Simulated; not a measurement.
The geometry has C3v symmetry (within 0.05 Å) and had no frequency check at the DFT level, so a distortion to lower symmetry isn't ruled out.

B3LYP has the VWN-RPA correlation part, as in Gaussian. 

Cartesian coordinates (Å):
```xyz
17

Si     0.5613     0.5614     0.5609
Si     0.5807    -1.4390    -1.4554
Si    -1.4561     0.5806    -1.4384
Si    -1.4384    -1.4555     0.5819
O      1.4576    -0.4241    -0.4403
O     -0.4402     1.4576    -0.4243
O     -0.4237    -0.4396     1.4580
O     -2.3146    -0.4374    -0.4206
O     -0.4214    -2.3145    -0.4364
O     -0.4379    -0.4221    -2.3141
H      1.4262    -2.2760    -2.3062
H     -2.3072     1.4260    -2.2751
H     -2.2749    -2.3061     1.4281
C      1.6626     1.6626     1.6611
F      2.4383     2.4698     0.9155
F      2.4702     0.9177     2.4370
F      0.9177     2.4389     2.4685
```
Charge 0, multiplicity 1.

Predict the dipole moment, HOMO and LUMO from B3LYP-D3(BJ)/def2-SVP.


```yaml
dipole_moment: 2.25 D
HOMO: -9.30 eV
LUMO: 0.30 eV
```
